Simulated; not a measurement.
Spin states of W(O)2F ([O]=[W](=[O])[F]). Each multiplicity (2, 4) was relaxed separately from this start (or a copy with other small noise):

```xyz
4

W      0.0678     0.1223     0.1072
O      1.5472    -0.3615    -0.5233
O     -0.5493    -0.7148     1.4133
F     -1.0657     0.9541    -0.9973
```

Charge 0. Energies are electronic, without zero-point terms. Only these multiplicities were tried. The multiplicity alone is fixed; the spatial state is the one that the search reached.

**Question.** Give the order of the spin states from PBE/def2-TZVP with def2 ECPs (unrestricted).

**Answer.** Doublet < quartet. The doublet lies lowest; the quartet follows 78.0 kcal/mol above it.

```json
[
 {"state": "doublet", "ΔE (kcal/mol)": "0.0", "<S²>": "0.76", "point group": "Cs", "bonding": "same bonds, pyramidal, angles summing to 346°", "Hessian": "minimum"},
 {"state": "quartet", "ΔE (kcal/mol)": "78.0", "<S²>": "3.76", "point group": "C2v", "bonding": "same bonds, trigonal planar", "Hessian": "minimum"}
]
```

- doublet: distances W1–O2 1.718 Å, W1–O3 1.718 Å, W1–F4 1.881 Å; angles at W1 109, 119, 119°.
- quartet: distances W1–O2 1.783 Å, W1–O3 1.783 Å, W1–F4 1.902 Å; angles at W1 113, 113, 134°.

Spin–orbit coupling is left out, which matters for heavy atoms.
